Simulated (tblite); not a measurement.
C2H6O3SSi2.
Structure used (GFN2-xTB), in Å, numbered top down from 1:
```
atom  x, y, z in Å
O1     3.561    0.915    0.616
C2     2.766    0.046    0.380
C3     1.319    0.048    0.633
O4     0.713   -0.527    1.511
Si5    0.372    1.022   -0.774
S6    -0.882   -0.388   -1.712
Si7   -2.508   -0.774   -0.254
O8    -1.971   -0.534    1.231
H9     3.028   -0.834   -0.254
H10   -0.322    2.081   -0.053
H11    1.325    1.471   -1.768
H12   -3.510    0.242   -0.517
H13   -2.851   -2.148   -0.574
H14   -1.041   -0.620    1.514
```

Computed with GFN2-xTB (tblite): harmonic, unscaled wavenumbers at the GFN2-xTB geometry, gas phase. This tight-binding method is rough: wavenumbers can miss measured ones by several per cent, in bad cases by 10 to 20. Modes of hydrogen on silicon can be 10 to 20 % off. One conformer, not necessarily the lowest.

Harmonic wavenumbers (cm⁻¹): 25.9, 56.3, 75.3, 82.7, 134.3, 150.4, 192.4, 235.3, 242.8, 345.5, 400.1, 464.5, 514.9, 527.1, 545.7, 551.5, 581.5, 630.5, 640.5, 706.3, 731.9, 736.7, 761.7, 847.5, 900.6, 958.5, 991.9, 1311.3, 1710.8, 1779.7, 2320.9, 2349.5, 2365.8, 2396.4, 2672.0, 3161.1.

A = 2271, B = 706.5, C = 588.9 MHz; mass 165.958 u (most abundant isotopes); point group C1, symmetry number 1.

**Question.** What is the zero-point energy?

**Answer.** ½Σν̃ = 16550 cm⁻¹ = 47.32 kcal/mol.

**Question.** Give the ideal-gas entropy at 200 K and 1 bar in the rigid-rotor, harmonic-oscillator model (classical rotation).

**Answer.** Translation 39.27, rotation 29.02, vibration 26.20: S = 94.5 cal/(mol K).

**Question.** And Cp and H(200 K) − H(0)?

**Answer.** Cp = 33.00 cal/(mol K), of which vibrations give 25.06 (their classical limit is 36 R = 71.5); H(200 K) − H(0) = 4.26 kcal/mol without the zero-point energy, 2.67 from vibrations.

**Question.** Blend soft modes into free rotors: weight 1/[1 + (100 cm⁻¹/ν̃)⁴] for the oscillator and the rest for a rotor with moment μB/(μ + B), μ = h/(8π²ν), B = 10⁻⁴⁴ kg m². What vibrational entropy results?

**Answer.** 23.42 cal/(mol K) in place of 26.20, which changes −T·S at 200 K by +0.56 kcal/mol.

**Question.** Which modes carry the vibrational entropy at 200 K?

**Answer.** 25.9 cm⁻¹: 5.33; 56.3 cm⁻¹: 3.80; 75.3 cm⁻¹: 3.23; 82.7 cm⁻¹: 3.05; 134.3 cm⁻¹: 2.13; 150.4 cm⁻¹: 1.92 cal/(mol K); the other 30 give 6.74 together.

Hindered rotation and anharmonicity are outside this model. Other conformers, if any are populated, would add a mixing term that is left out. The structure is chiral; the term R ln 2 for an equal mix with its mirror image is left out.

Run time: the GFN2-xTB harmonic vibrations run behind this (14 atoms in its input) needed 1.1 s (wall time) on one thread of Arm Neoverse N1, with a peak memory of 0.18 GiB. The host was shared, so the time is rough.
